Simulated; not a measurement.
# Relative stability

Two isomers of CH$_{6}$B$_{2}$Si, closed shell, relaxed at PBE0-D4/def2-TZVP (vibrations not checked).

A:

```csv
atom,x (Å),y (Å),z (Å)
B1,1.0855,1.6212,-0.2819
B2,0.0430,0.4015,-0.0877
C3,-0.7614,-0.7103,0.0991
Si4,0.1802,-2.2601,0.4939
H5,1.6350,-1.9559,0.5229
H6,0.7087,2.7251,-0.5435
H7,-1.8433,-0.7601,0.0395
H8,-0.0716,-3.3091,-0.5311
H9,2.2620,1.4416,-0.1667
H10,-0.2243,-2.8027,1.8191
```

B:

```
10
angstrom
Si -1.4159 0.1419 -0.2425
C 0.1108 -0.9034 -0.1846
B 0.2104 0.6003 0.7261
B 1.3217 -0.1221 -0.3862
H -1.7720 0.7133 -1.5599
H -2.5886 -0.4165 0.4677
H 0.9680 1.1853 -0.1698
H 0.1625 -1.9245 0.1784
H 0.5317 0.9106 1.8296
H 2.4713 -0.1848 -0.6588
```

Computed with an electronic-structure code (basis: def2-TZVPP); correlated methods freeze the cores. B3LYP uses VWN-RPA correlation.

Which structure is lower at CCSD(T), and by how much? (To be estimated.)

The calculation gives: B, by 56.7 kJ/mol (electronic energy, against the other). By their contacts, A is CH₆B₂Si ([BH2][B][CH][SiH3]) and B is CH₆B₂Si ([H]1[BH]2[CH]3[SiH2][BH]123).

Do the other methods give the same order? (A judgement: the text doesn't fix the answer.)

By the calculation: Not all: HF gives the other order.

| method | E(B) − E(A) (kJ/mol) |
| --- | --- |
| PBE-D4 | -78.8 |
| r2SCAN-D4 | -69.0 |
| PBE0-D4 | -81.8 |
| B3LYP-D4 | -33.4 |
| wB97M-V | -65.2 |
| HF | 15.4 |
| MP2 | -76.5 |
| CCSD | -47.8 |
| CCSD(T) | -56.7 |

No T1 diagnostic of these runs exceeds 0.017. The restricted Hartree–Fock reference is unstable towards an unrestricted one at one or more of these structures.

Labels in which every atom is bracketed show which atoms are joined, not bond orders.

Wall times with 10 atoms in the input: PBE-D4/def2-TZVPP (2 runs), 2.3 to 2.5 s each; B3LYP-D4/def2-TZVPP (2 runs), 2.8 to 3.2 s each; PBE0-D4/def2-TZVPP (2 runs), 3.1 s each; r2SCAN-D4/def2-TZVPP (2 runs), 3.9 to 4.7 s each; wB97M-V/def2-TZVPP (2 runs), 8.5 to 11 s each; CCSD(T)/def2-TZVPP (2 runs), 45 to 72 s each. They ran on 2 threads of Arm Neoverse V1 or Intel Xeon Platinum 8223CL. This isn't a like-for-like benchmark. The hosts were shared with other jobs. The program was a development build.
